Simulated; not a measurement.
Reactions of `[BH2][AlH][CH2][SiH3]`.

Isolated molecules relaxed with PBE0-D4/def2-TZVP; ΔE leaves out vibrations. CCSD(T)/CBS adds triple-zeta CCSD(T) − MP2 to the extrapolated MP2 energy (def2 sets, frozen cores). This one scheme is used for every species. Double bonds are as drawn, so ΔE can hold a change between cis and trans. DFT in def2-TZVPP. def2 core potentials past Kr. For As, Ge, Sb, Te outer-core shells are correlated without core-valence functions, which leaves a few kJ/mol of doubt a bond. Scalar relativity is left out up to krypton. One conformer a species, not always the lowest.

```tsv
reaction	ωB97M-V (kJ/mol)	CCSD(T)/CBS(def2) (kJ/mol)
`[BH2][AlH][CH2][SiH3]` + `OBS` → `OBS[SiH3]` + `[BH2][AlH][CH3]`	-38	-39
`[BH2][AlH][CH2][SiH3]` + `[AlH2][S][SiH3]` → `B[S][AlH2]` + `[SiH3][CH2][AlH][SiH3]`	-53	-55
`[BH2][AlH][CH2][SiH3]` + `O[SiH](O)[SiH3]` → `BO[SiH](O)[SiH3]` + `[AlH2][CH2][SiH3]`	-173	-167
`[BH2][AlH][CH2][SiH3]` + `O/C=C/[SiH2][SiH3]` → `[SiH3][CH2][AlH][SiH3]` + `B[SiH2]/C=C/O`	-11	-4
`[BH2][AlH][CH2][SiH3]` + `[NH2][SbH][OH]` → `[OH][SbH][NH][SiH3]` + `[BH2][AlH][CH3]`	-49	-51
`[BH2][AlH][CH2][SiH3]` + `NC(N)=O` → `NC(=O)N[SiH3]` + `[BH2][AlH][CH3]`	-41	-42
`[BH2][AlH][CH2][SiH3]` + `[CH3][GeH]([OH])[TeH]` → `[SiH3][CH2][AlH][TeH]` + `[BH2][GeH]([CH3])[OH]`	-66	-70
`[BH2][AlH][CH2][SiH3]` + `N[AsH2]` → `B[AsH]N` + `[AlH2][CH2][SiH3]`	-48	-51
`[BH2][AlH][CH2][SiH3]` + `CN[SiH2]N` → `BN[SiH2]NC` + `[AlH2][CH2][SiH3]`	-178	-171
`[BH2][AlH][CH2][SiH3]` + `NC(F)S` → `BNC(F)S` + `[AlH2][CH2][SiH3]`	-174	-169
```

Largest T1 diagnostic: 0.014, for `[NH2][SbH][OH]`.

Wall-clock times of runs on species here (6 to 14 atoms): PBE0-D4/def2-TZVPP single point (25 runs), 0.85 to 6 s each on 2 to 4 threads; PBE0-D4/def2-TZVP vibrational analysis (14 runs), 20 s to 3.5 min each on 2 to 4 threads, plus one NVIDIA H100 GPU for one of the runs. They ran on various AMD EPYC, Arm Neoverse and Intel Xeon processors (where recorded). Some hosts and some GPUs were shared, and the program was a development build.
